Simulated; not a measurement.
Consider the redistribution: `O=C=N[SiH](F)Cl` + `[F][SnH]([F])[O][SiH3]` → `F[SiH](Cl)O[SiH3]` + `O=C=[N][SnH]([F])[F]`.

Calculated with an electronic-structure code (gas phase, PBE0-D4/def2-TZVP geometries, no zero-point term in ΔE). CCSD(T)/CBS adds triple-zeta CCSD(T) − MP2 to the extrapolated MP2 energy (def2 sets, frozen cores). DFT in def2-TZVPP. Elements past krypton have def2 core potentials. For Sn outer-core shells are correlated without core-valence functions, which leaves a few kJ/mol of doubt a bond. Each species was taken in one conformer, which may not be the lowest.

`O=C=N[SiH](F)Cl`:

```xyz
7

O    -2.242    0.617    1.878
C    -1.330    0.248    1.265
N    -0.381   -0.171    0.665
Si    0.740   -0.258   -0.592
F     2.148    0.187   -0.028
Cl    0.227    1.008   -2.092
H     0.840   -1.630   -1.097
```

`[F][SnH]([F])[O][SiH3]`:

Cartesian coordinates in Å:
```
F -2.147 -0.771 1.230
Sn -0.437 -0.034 1.610
F 0.652 -1.557 1.935
O 0.194 0.745 -0.023
Si 0.485 0.252 -1.567
H -0.471 1.023 2.917
H 0.111 -1.176 -1.744
H -0.315 1.091 -2.494
H 1.929 0.426 -1.865
```

`F[SiH](Cl)O[SiH3]`:

Z-matrix (Å, degrees):
```
Si
Cl 1 2.036
O 1 1.603 2 110.5
F 1 1.584 2 107.3 3 -119.4
H 1 1.466 2 110.1 3 122.5
Si 3 1.647 1 149.6 2 -34.0
H 6 1.483 3 109.5 1 -72.4
H 6 1.483 3 109.5 1 48.2
H 6 1.481 3 107.4 1 168.0
```

`O=C=[N][SnH]([F])[F]`:

```xyz
7

O     0.032   -1.651    2.509
C    -0.299   -1.145    1.519
N    -0.723   -0.661    0.497
Sn   -0.026    0.576   -0.886
F     0.525    2.152    0.017
F     1.596   -0.176   -1.525
H    -1.105    0.904   -2.130
```

| level | ΔE (kcal/mol) |
| --- | --- |
| PBE0-D4 | -8.3 |
| revPBE | -7.1 |
| CCSD/def2-SVP | -7.1 |
| CCSD(T)/def2-TZVPP | -9.2 |

Task: What does CCSD(T)/CBS give? (An estimate is asked.)

Result: The calculation gave: -8.4 kcal/mol. The listed levels differ from it by 0.1, 1.3, 1.3, -0.8 kcal/mol.

Largest T1 diagnostic among the species: 0.016.

Leaving LDA and LC-ωPBE aside and taking each functional with its dispersion term where it has one, the values, not all of them listed here, spread over 1.9 kcal/mol, from BHLYP-D4 to PBE-D4. From r2SCAN to r2SCAN0 (25 % exact exchange), in def2-TZVPP and without D4, ΔE moves by −0.7 kcal/mol. In def2-TZVPP, CCSD(T) changes the Hartree–Fock value by +1.1 kcal/mol (the triples alone add +0.2 kcal/mol) and MP2 changes it by +1.4 kcal/mol.

CCSD(T)/CBS has its own doubt, a few kJ/mol and more with outer-core shells, so smaller differences from it don't rank the levels.

Wall-clock times of runs on species here (7 to 9 atoms): PBE-D4/def2-TZVPP single point (4 runs), 1.2 to 2.6 s each on 2 to 4 threads; LC-wPBE/def2-TZVPP single point (2 runs), 2.3 to 3.2 s each on 2 to 4 threads; BHLYP-D4/def2-TZVPP single point (4 runs), 1.7 to 3.6 s each on 2 to 4 threads; CCSD(T)/def2-SVP single point (4 runs), 3.1 to 13 s each on 2 to 4 threads; PBE0-D4/def2-TZVP vibrational analysis (4 runs), 57 s to 1.9 min each on 2 to 4 threads, plus one NVIDIA H100 GPU for one of the runs; CCSD(T)/def2-TZVPP single point (4 runs), 3.7 s to 2 min each on 2 to 4 threads, plus one NVIDIA H100 GPU for one of the runs. They ran on AMD EPYC 7R13 or Arm Neoverse V2 (where recorded). Some hosts and some GPUs were shared, so the times are rough. The program was a development build.
